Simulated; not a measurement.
Cost and result up the ladder for SiH3(NHiPr) (C₃H₁₁NSi) (16 atoms). The state is a singlet with charge 0. Geometry: r2SCAN-D4/def2-SVP.

Cartesian coordinates in Å:
```
C -0.3494 -0.6421 -0.4967
C 0.7218 -1.6379 -0.0429
C 0.2094 0.3514 -1.5094
N -0.9544 0.0701 0.6288
Si -0.3783 1.5303 1.3734
H 1.0650 1.5229 1.7967
H -0.5426 2.7195 0.4819
H -1.2202 1.7077 2.5938
H -1.4694 -0.5492 1.2494
H -1.1539 -1.2133 -1.0015
H 1.5617 -1.1090 0.4383
H 1.1204 -2.2170 -0.8923
H 0.3097 -2.3518 0.6887
H 1.0328 0.9436 -1.0709
H 0.6174 -0.1742 -2.3860
H -0.5702 1.0491 -1.8511
```

The program on 4 threads of Intel Xeon on a shared host. Times are rough, and most runs start from the orbitals of an earlier one. PBE0-D4/def2-TZVP serves as the yardstick here, not as an exact answer. Differences are given only for rows in sets of like size (and for xTB, whose basis is part of the method), since another set adds its own error. Binding counts from free atoms at the same level (C triplet, N quartet, Si triplet, H doublet; other spins of the atoms weren't run), without zero-point energy or a counterpoise term.

Correlated methods freeze 9 core orbitals. The rows differ in basis, and correlated rows in double-zeta sets carry the largest basis error. Another isomer (singlet) lies 0.40 eV lower at PBE0-D4/def2-TZVP; other spin states weren't run for this one.

Correlated methods converge slowly with the basis, most of all in double-zeta sets.

```csv
level,functions,binding energy per atom (eV),difference from PBE0-D4/def2-TZVP (eV)
r2SCAN-D4/def2-TZVP,227,3.77,-0.01
LDA (SPW92)/def2-TZVP,227,4.26,0.48
PBE0-D4/def2-TZVP,227,3.78,0.00
PBE-D4/def2-SVP,129,3.84,–
BHLYP-D4/def2-TZVP,227,3.71,-0.07
PBE0-D4/def2-SVP,129,3.80,–
MP2/def2-TZVP,227,3.65,-0.13
PBE-D4/def2-TZVP (with forces),227,3.82,0.04
CCSD(T)/def2-SVP,129,3.60,–
```

(1) Estimate how long each takes.

Answers

(1) PBE-D4/def2-SVP 1.1 s; LDA (SPW92)/def2-TZVP 1.2 s; PBE0-D4/def2-SVP 1.2 s; PBE-D4/def2-TZVP (with forces) 2.3 s; MP2/def2-TZVP 2.5 s; BHLYP-D4/def2-TZVP 2.5 s; PBE0-D4/def2-TZVP 2.8 s; r2SCAN-D4/def2-TZVP 3 s; CCSD(T)/def2-SVP 7.5 s. On shared hardware such times vary by a factor of up to 3.
